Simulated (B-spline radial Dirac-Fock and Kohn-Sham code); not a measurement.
**Scattering functions of Np⁴¹⁺**

System: neptunium as Np⁴¹⁺, [Kr] 4d10 4f6.

Input of the calculation (task.json; shells as n, l, electrons):

```json
{"items": [{
  "Z": 93,
  "q": 41,
  "cfg": [[1, 0, 2], [2, 0, 2], [2, 1, 6], [3, 0, 2], [3, 1, 6], [3, 2, 10], [4, 0, 2], [4, 1, 6], [4, 2, 10], [4, 3, 6]],
  "A": 237,
  "rrms": 5.7436,
  "do": ["scatter"],
  "s": [0.0, 0.05, 0.1, 0.15, 0.2, 0.25, 0.3, 0.35, 0.4, 0.45, 0.5, 0.6, 0.7, 0.8, 0.9, 1.0, 1.1, 1.2, 1.4, 1.6, 1.8, 2.0, 2.5, 3.0, 3.5, 4.0, 5.0, 6.0],
  "pz": [0, 0.1, 0.13, 0.18, 0.24, 0.31, 0.42, 0.56, 0.74, 0.99, 1.3, 1.8, 2.3, 3.1, 4.1, 5.5, 7.3, 9.8, 13.0, 17.0, 23.0],
  "hv_scatter": [1000, 5000, 10000, 17479.3, 30000, 50000, 500000, 1000000]
}]}
```

Launch: `python xray_run.py task.json out`

Model: relativistic Hartree-Fock (Dirac-Fock) wave functions, averaged over the configuration. Program: a radial finite-basis atomic code. f₀ is the Fourier transform of the spherical electron density, S the Waller-Hartree incoherent function, and s = sin θ/λ.

```
s (Å⁻¹)      f₀       S
      0  52.000   0.000
   0.05  51.941   0.044
    0.1  51.765   0.175
   0.15  51.473   0.391
    0.2  51.068   0.690
   0.25  50.555   1.066
    0.3  49.938   1.516
   0.35  49.223   2.032
    0.4  48.418   2.608
   0.45  47.530   3.238
    0.5  46.566   3.913
    0.6  44.450   5.372
    0.7  42.141   6.928
    0.8  39.712   8.530
    0.9  37.234  10.137
      1  34.772  11.718
    1.1  32.379  13.252
    1.2  30.103  14.728
    1.4  26.020  17.490
    1.6  22.663  20.015
    1.8  20.030  22.337
      2  18.022  24.482
    2.5  14.791  29.122
      3  12.650  32.766
    3.5  10.747  35.573
      4   9.012  37.780
      5   6.497  41.079
      6   5.210  43.461
```

f₀ starts at the number of electrons, 52, and has fallen to half at s ≈ 1.40 Å⁻¹. The sum of ⟨r²⟩ over the electrons is 3.205 bohr².
